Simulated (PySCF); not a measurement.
Members of one series of related molecules.

All values: PBE0/pcSseg-1 (PySCF) at GFN2-xTB geometries, gas phase, one conformer each.

Problem. Rank by the highest IAO charge on any atom, highest value first.
A. `C#C[Si@H](O)SC[SiH2]C`
B. `C[SiH2]CS[Si@H](O)SC`
C. `C(S[Si@@H](O[SiH3])O)[SiH2]C`
D. `C[SiH2]CS[Si@H](C)O`
E. `C[SiH2]CS[Si@H](O)S[SiH3]`
F. `C[SiH2]CS[Si@@H](O)C(C)=O`

Solution. C (+1.246 e), A (+1.096 e), D (+1.071 e), F (+1.004 e), E (+0.987 e), B (+0.972 e).

Problem. Rank by the highest Hirshfeld charge on any atom, lowest value first.
A. `C#C[Si@H](O)SC[SiH2]C`
B. `C[SiH2]CS[Si@H](O)O[SiH3]`
C. `C[SiH2]CS[Si@@H](O)S`
D. `C([Si@@H](SC[SiH2]C)O)=O`
E. `C[SiH2]CS[Si@H](C)O`

Solution. C (+0.351 e), D (+0.377 e), E (+0.391 e), A (+0.404 e), B (+0.427 e).

All values together:

| SMILES | change | formula | μ (D) | HOMO (eV) | LUMO (eV) | lowest IAO charge (e) | highest IAO charge (e) | lowest Hirshfeld charge (e) | highest Hirshfeld charge (e) |
| --- | --- | --- | --- | --- | --- | --- | --- | --- | --- |
| C[SiH2]CS[SiH2]O | parent | C2H10OSSi2 | 1.08 | -6.89 | -0.21 | -0.791 (O) | +0.974 (Si) | -0.307 (O) | +0.376 (Si) |
| C[SiH2]CS[Si@H](O)SC | H on Si replaced by SCH3 | C3H12OS2Si2 | 0.29 | -6.83 | -0.27 | -0.785 (O) | +0.972 (Si) | -0.297 (O) | +0.344 (Si) |
| C[SiH2]CS[Si@H](O)S[SiH3] | H on Si replaced by SSiH3 | C2H12OS2Si3 | 0.62 | -6.84 | -0.35 | -0.792 (O) | +0.987 (Si) | -0.295 (O) | +0.348 (Si) |
| C=C[Si@@H](O)SC[SiH2]C | H on Si replaced by vinyl | C4H12OSSi2 | 1.09 | -6.78 | -0.66 | -0.784 (O) | +1.085 (Si) | -0.303 (O) | +0.386 (Si) |
| C[SiH2]CS[Si@@H](O)C(=O)O | H on Si replaced by COOH | C3H10O3SSi2 | 0.70 | -6.83 | -0.85 | -0.796 (O) | +1.022 (Si) | -0.296 (O) | +0.379 (Si) |
| C[SiH2]CS[Si@@H](O)C(C)=O | H on Si replaced by COCH3 | C4H12O2SSi2 | 1.01 | -7.01 | -1.34 | -0.796 (O) | +1.004 (Si) | -0.302 (O) | +0.367 (Si) |
| C[SiH2]CS[Si@@H](O)C=O | H on Si replaced by CHO | C3H10O2SSi2 | 1.88 | -6.84 | -1.74 | -0.795 (O) | +1.019 (Si) | -0.298 (O) | +0.377 (Si) |
| C[SiH2]CS[Si@@H](O)S | H on Si replaced by SH | C2H10OS2Si2 | 1.73 | -7.12 | 0.06 | -0.786 (O) | +0.986 (Si) | -0.296 (O) | +0.351 (Si) |
| C#C[Si@H](O)SC[SiH2]C | H on Si replaced by ethynyl | C4H10OSSi2 | 2.00 | -6.94 | -0.65 | -0.778 (O) | +1.096 (Si) | -0.297 (O) | +0.404 (Si) |
| CC#C[Si@@H](O)SC[SiH2]C | H on Si replaced by propynyl | C5H12OSSi2 | 2.40 | -6.77 | -0.39 | -0.781 (O) | +1.095 (Si) | -0.301 (O) | +0.395 (Si) |
| C[SiH2]CS[Si@H](O)O[SiH3] | H on Si replaced by OSiH3 | C2H12O2SSi3 | 1.62 | -6.86 | 0.03 | -0.891 (O) | +1.246 (Si) | -0.302 (O) | +0.427 (Si) |
| C[SiH2]CS[Si@H](C)O | H on Si replaced by CH3 | C3H12OSSi2 | 2.51 | -6.44 | 0.33 | -0.796 (O) | +1.071 (Si) | -0.297 (O) | +0.391 (Si) |

Conformers: `[CH3:1][SiH2:2][CH2:3][S:4][SiH2:5][OH:6]` with C1–Si2–C3–S4 -62°, Si2–C3–S4–Si5 -177°, C3–S4–Si5–O6 180°, S4–Si5–O6–H -4°; `[CH3:1][SiH2:2][CH2:3][S:4][Si@H:5]([OH:6])[S:7][CH3:8]` with C1–Si2–C3–S4 60°, Si2–C3–S4–Si5 80°, C3–S4–Si5–O6 157°, S4–Si5–O6–H -31°, S4–Si5–S7–C8 169°; `[CH3:1][SiH2:2][CH2:3][S:4][Si@H:5]([OH:6])[S:7][SiH3:8]` with C1–Si2–C3–S4 -63°, Si2–C3–S4–Si5 -90°, C3–S4–Si5–O6 -45°, S4–Si5–O6–H -135°, S4–Si5–S7–Si8 -46°; `[CH2:1]=[CH:2][Si@@H:3]([OH:4])[S:5][CH2:6][SiH2:7][CH3:8]` with C1–C2–Si3–O4 157°, C2–Si3–O4–H 150°, C2–Si3–S5–C6 60°, Si3–S5–C6–Si7 -178°, S5–C6–Si7–C8 -57°; `[CH3:1][SiH2:2][CH2:3][S:4][Si@@H:5]([OH:6])[C:7](=[O:8])[OH:9]` with C1–Si2–C3–S4 179°, Si2–C3–S4–Si5 85°, C3–S4–Si5–O6 43°, S4–Si5–O6–H 120°, S4–Si5–C7–O8 -119°; `[CH3:1][SiH2:2][CH2:3][S:4][Si@@H:5]([OH:6])[C:7]([CH3:8])=[O:9]` with C1–Si2–C3–S4 65°, Si2–C3–S4–Si5 -172°, C3–S4–Si5–O6 55°, S4–Si5–O6–H 132°, S4–Si5–C7–C8 45°; `[CH3:1][SiH2:2][CH2:3][S:4][Si@@H:5]([OH:6])[CH:7]=[O:8]` with C1–Si2–C3–S4 172°, Si2–C3–S4–Si5 85°, C3–S4–Si5–O6 44°, S4–Si5–O6–H 131°, S4–Si5–C7–O8 -135°; `[CH3:1][SiH2:2][CH2:3][S:4][Si@@H:5]([OH:6])[SH:7]` with C1–Si2–C3–S4 64°, Si2–C3–S4–Si5 -175°, C3–S4–Si5–O6 53°, S4–Si5–O6–H 82°, S4–Si5–S7–H 28°; `[CH:1]#[C:2][Si@H:3]([OH:4])[S:5][CH2:6][SiH2:7][CH3:8]` with C2–Si3–O4–H -83°, C2–Si3–S5–C6 -56°, Si3–S5–C6–Si7 -178°, S5–C6–Si7–C8 -65°; `[CH3:1][C:2]#[C:3][Si@@H:4]([OH:5])[S:6][CH2:7][SiH2:8][CH3:9]` with C3–Si4–O5–H 85°, C3–Si4–S6–C7 54°, Si4–S6–C7–Si8 -176°, S6–C7–Si8–C9 -60°; `[CH3:1][SiH2:2][CH2:3][S:4][Si@H:5]([OH:6])[O:7][SiH3:8]` with C1–Si2–C3–S4 53°, Si2–C3–S4–Si5 73°, C3–S4–Si5–O6 162°, S4–Si5–O6–H -29°, S4–Si5–O7–Si8 30°; `[CH3:1][SiH2:2][CH2:3][S:4][Si@H:5]([CH3:6])[OH:7]` with C1–Si2–C3–S4 175°, Si2–C3–S4–Si5 79°, C3–S4–Si5–C6 154°, S4–Si5–O7–H 167°.

Problem. Give the shifts from the parent, `C[SiH2]CS[SiH2]O`.

Solution. 
```json
{"SMILES": "C[SiH2]CS[Si@H](O)SC", "change in μ (D)": "-0.79", "change in HOMO (eV)": "+0.06", "change in LUMO (eV)": "-0.06"}
{"SMILES": "C[SiH2]CS[Si@H](O)S[SiH3]", "change in μ (D)": "-0.46", "change in HOMO (eV)": "+0.05", "change in LUMO (eV)": "-0.14"}
{"SMILES": "C=C[Si@@H](O)SC[SiH2]C", "change in μ (D)": "+0.01", "change in HOMO (eV)": "+0.11", "change in LUMO (eV)": "-0.45"}
{"SMILES": "C[SiH2]CS[Si@@H](O)C(=O)O", "change in μ (D)": "-0.38", "change in HOMO (eV)": "+0.06", "change in LUMO (eV)": "-0.64"}
{"SMILES": "C[SiH2]CS[Si@@H](O)C(C)=O", "change in μ (D)": "-0.07", "change in HOMO (eV)": "-0.12", "change in LUMO (eV)": "-1.13"}
{"SMILES": "C[SiH2]CS[Si@@H](O)C=O", "change in μ (D)": "+0.80", "change in HOMO (eV)": "+0.05", "change in LUMO (eV)": "-1.53"}
{"SMILES": "C[SiH2]CS[Si@@H](O)S", "change in μ (D)": "+0.65", "change in HOMO (eV)": "-0.23", "change in LUMO (eV)": "+0.27"}
{"SMILES": "C#C[Si@H](O)SC[SiH2]C", "change in μ (D)": "+0.92", "change in HOMO (eV)": "-0.05", "change in LUMO (eV)": "-0.44"}
{"SMILES": "CC#C[Si@@H](O)SC[SiH2]C", "change in μ (D)": "+1.32", "change in HOMO (eV)": "+0.12", "change in LUMO (eV)": "-0.18"}
{"SMILES": "C[SiH2]CS[Si@H](O)O[SiH3]", "change in μ (D)": "+0.54", "change in HOMO (eV)": "+0.03", "change in LUMO (eV)": "+0.24"}
{"SMILES": "C[SiH2]CS[Si@H](C)O", "change in μ (D)": "+1.43", "change in HOMO (eV)": "+0.45", "change in LUMO (eV)": "+0.54"}
```

Run times: 12 timed runs behind this (PBE0/pcSseg-1 NMR shielding; inputs of 16 to 21 atoms) took 25 s to 2.1 min of wall time each (median 55 s), on one thread of Arm Neoverse N1 or Arm Neoverse V1. The hosts were shared, so the times are rough.
